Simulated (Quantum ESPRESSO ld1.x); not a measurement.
The numbers below are computed, except where a source is named.
Q: The aim is the nobelium ion No3+ in [Rn] 5f13. What will ld1.x (Quantum ESPRESSO 7.5) do with this input?

```
 &input
    zed=102.0,
    iswitch=1,
    rel=0,
    dft='PW',
    config='[Rn] 5f13',
    dx=0.003,
    prefix='ld1',
    max_out_wfc=37,
    file_charge='ld1.rho',
 /
```

A: Refused. The program stops in do_mesh with "ndmx is too small": the mesh holds 3500 points at most, so dx, xmin and rmax must fit that.

Output (excerpt):

```
     Program LD1 v.7.5 starts

 %%%%%%%%%%%%%%%%%%%%%%%%%%%%%%%%%%%%%%%%%%%%%%%%%%%%%%%%%%%%%%%%%%%%%%%%%%%%%%
     Error in routine do_mesh (1):
     ndmx is too small
 %%%%%%%%%%%%%%%%%%%%%%%%%%%%%%%%%%%%%%%%%%%%%%%%%%%%%%%%%%%%%%%%%%%%%%%%%%%%%%

     stopping ...
```

Run on one thread of a shared host, so times are rough (Intel(R) Xeon(R) Processor @ 2.60GHz): 0.48 s of CPU time, 0.5 s wall.
